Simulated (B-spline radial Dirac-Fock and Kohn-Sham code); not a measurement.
## X-ray scattering factor of Rf¹⁰²⁺

System: rutherfordium as Rf¹⁰²⁺ in the configuration 1s2 (predicted ground configuration).

Method: Dirac-Fock densities. Computed with an atomic code on a B-spline grid. f₀ is the Fourier transform of the spherical electron density, S the Waller-Hartree incoherent function, and s = sin θ/λ.

```
s (Å⁻¹)     f₀      S
      0  2.000  0.000
   0.06  2.000  0.000
   0.07  2.000  0.000
   0.08  2.000  0.000
    0.1  2.000  0.000
   0.12  2.000  0.000
   0.14  2.000  0.000
   0.16  2.000  0.000
    0.2  2.000  0.000
   0.23  2.000  0.000
   0.28  2.000  0.000
   0.33  2.000  0.001
   0.39  2.000  0.001
   0.46  1.999  0.001
   0.55  1.999  0.002
   0.65  1.999  0.002
   0.78  1.998  0.003
   0.92  1.998  0.004
    1.1  1.997  0.006
    1.3  1.996  0.009
   1.55  1.994  0.013
   1.84  1.991  0.018
   2.19  1.987  0.025
```

f₀ starts at the number of electrons, 2. The sum of ⟨r²⟩ over the electrons is 0.0003584 bohr².
